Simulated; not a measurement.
Exchange energies: the exact (Fock) value of the Kohn-Sham orbitals and density-functional approximations, as 100 (|E| - |E exact|)/|E exact|, negative where the magnitude is too small. Species: Rg [Rn] 5f14 6d10 7s1; Pm38+ [Ar] 3d5. Calculated with a radial shooting solver on a logarithmic mesh with Libxc functionals: non-relativistic Kohn-Sham, LDA (Slater exchange, Perdew-Wang correlation), spin-polarised, spherical densities, point nucleus. Every spin shell is full or empty, so the densities are truly spherical. Functionals are evaluated on that one density, not self-consistently.

functional	Rg	Pm38+
exact (hartree)	-586.797	-154.631
LDA	-3.29	-5.88
B88	+0.03	-0.07
PBEsol	-1.59	-2.72
PW86	-0.52	-0.20
AM05	-3.15	-5.28
EV93	-0.61	+0.06
APBE	+0.16	+0.23
TPSS	-0.52	-0.27
r2SCAN	-0.27	-0.15
Tao-Mo	-0.84	-0.80
TASK	-1.61	-2.22

Of two timed runs behind this, the shorter needed 0.11 s of wall time and the longer 0.34 s, on one thread (processor not recorded).
